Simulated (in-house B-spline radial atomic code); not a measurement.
The outermost shell (largest non-relativistic mean radius) with and without relativity; Dirac values are averaged over j. Computed with an all-electron radial atomic-structure program (B-spline basis): non-relativistic Hartree-Fock and Dirac-Hartree-Fock, averages of the configuration (point nuclei without relativity, finite nuclei with it).

| ion | configuration | outermost shell | radius non-relativistic (bohr) | radius Dirac (bohr) | radius change (%) | level non-relativistic (eV) | level Dirac (eV) | spin-orbit splitting (eV) |
| --- | --- | --- | --- | --- | --- | --- | --- | --- |
| Ne | [He] 2s2 2p6 | 2p | 0.96527 | 0.96514 | -0.013322 | -23.141 | -23.124 | 0.12414 |
| Cr | [Ar] 3d5 4s1 | 4s | 3.8431 | 3.7938 | -1.2821 | -5.647 | -5.7391 | - |
| Ga | [Ar] 3d10 4s2 4p1 | 4p | 3.4243 | 3.4226 | -0.04723 | -5.674 | -5.6364 | 0.098205 |
| Br | [Ar] 3d10 4s2 4p5 | 4p | 2.1116 | 2.1042 | -0.35136 | -12.438 | -12.413 | 0.56128 |
| No | [Rn] 5f14 7s2 | 7s | 4.8642 | 4.0298 | -17.153 | -4.639 | -5.6962 | - |
| Sg | [Rn] 5f14 6d4 7s2 | 7s | 4.1352 | 3.129 | -24.332 | -5.664 | -8.6771 | - |

Timing: 12 timed runs behind this took 0.03 to 2.9 s of wall time each (median 0.54 s), on one thread (processor not recorded).
